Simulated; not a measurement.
**Energy profile**

The step: C₂H₇B ([BH2][CH2][CH3]) + NH₃ → BNH₄ ([BH2][NH2]) + C₂H₆ (CC); bonds formed: C2–H6; dative contacts that become bonds: B1–N7; bonds broken: B1–C2, H6–N7 (atoms numbered as in the saddle structure below).

B1  (0.211, 1.207, -0.109)
C2  (0.608, -0.441, 0.555)
C3  (-0.560, -1.346, 0.917)
H4  (1.232, 1.838, -0.051)
H5  (-0.715, 1.562, 0.570)
H6  (0.283, -0.045, -0.716)
N7  (-0.176, 0.850, -1.596)
H8  (1.026, 0.041, 1.441)
H9  (1.446, -1.013, 0.133)
H10  (-0.258, -2.159, 1.581)
H11  (-1.345, -0.775, 1.418)
H12  (-1.005, -1.804, 0.028)
H13  (-1.152, 0.858, -1.842)
H14  (0.405, 1.226, -2.328)
(Å)

Electronic energies by CCSD(T) at an estimated basis limit (MP2 extrapolated from triple and quadruple zeta, plus CCSD(T) − MP2 in triple zeta), on PBE0-D4/def2-TZVP structures; C2H10BN, closed shell; no counterpoise correction. Basis: def2-TZVPP and def2-QZVPP; cores frozen in the correlated methods. Extrapolation: Hartree–Fock as exp(−7.88 √X), correlation as X^−2.97.

Problem. Give the profile in eV, counted from the separated reactants. (An estimate is asked for; the value comes from the calculation.)

Solution. By the calculation:
| point | eV |
| --- | --- |
| separated: C2H7B (linked as [BH2][CH2][CH3]; B1, C2, C3, H4, H5, H8, H9, H10, H11, H12; singlet) + NH3 (H6, N7, H13, H14; singlet) | 0.000 |
| start structure | -1.138 |
| saddle | 0.755 |
| end structure | -1.569 |
| separated: BNH4 (linked as [BH2][NH2]; B1, H4, H5, N7, H13, H14; singlet) + C2H6 (linked as [CH3][CH3]; C2, C3, H6, H8, H9, H10, H11, H12; singlet) | -1.521 |

T1 diagnostic: at most 0.013.

The step is the kind of exchange with an N–H group that builds nitride films in atomic layer and chemical vapour deposition.

For scale, one of the runs: CCSD(T)/def2-TZVPP, 264 basis functions, launched by `dft run in.yaml --threads 4 --pin off --events-out ev --progress --plain --max-ram 9574MiB`. Time: 6.4 min of wall clock on 4 CPU threads of an AMD EPYC; the host was shared. Peak host memory: 6.8 GiB.
